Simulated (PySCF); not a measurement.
PBE on At (astatine, neutral), [Xe] 4f14 5d10 6s2 6p4 6d1, one real determinant (an excited configuration). Calculation: PySCF 2.14, in aug-cc-pVTZ-DK3 (9s8p6d3f, 84 functions); the spin-free X2C one-electron Hamiltonian (Gaussian nucleus).

```
cycle= 1 E= -22870.9934890251  delta_E= -0.0121  |g|= 0.0164  |ddm|= 0.758
cycle= 2 E= -22870.9936028395  delta_E= -0.000114  |g|= 0.00936  |ddm|= 0.0725
cycle= 3 E= -22870.9936406798  delta_E= -3.78e-05  |g|= 0.00371  |ddm|= 0.0243
cycle= 4 E= -22870.9936438519  delta_E= -3.17e-06  |g|= 0.000162  |ddm|= 0.0058
cycle= 5 E= -22870.9936438763  delta_E= -2.44e-08  |g|= 2.02e-05  |ddm|= 0.000668
cycle= 6 E= -22870.9936438766  delta_E= -3.64e-10  |g|= 2.77e-06  |ddm|= 8.31e-05
converged SCF energy = -22870.9936438766  <S^2> = 3.752894  2S+1 = 4.0014467
```

Highest occupied orbital energy: 0.149 eV; ⟨L²⟩ = 8.02; populations by l: s 12.00, p 28.00, d 31.00, f 14.00.

(1) Can this result be used?

Answers

(1) Not for this state. Self-consistency was reached. ⟨L²⟩ = 8.02 against 12 for a pure F term, so this real determinant mixes terms. Spin-orbit coupling is strong in this species (close to jj coupling), so the high-spin LS determinant is a model state, not a physical level. The outer electron is Rydberg-like, and this basis confines it to a smaller radius and binds it less than a complete one would. At PBE the highest occupied level has a positive energy, so only the finite basis holds that electron; for this excited configuration the basis is too tight for the outer shell.
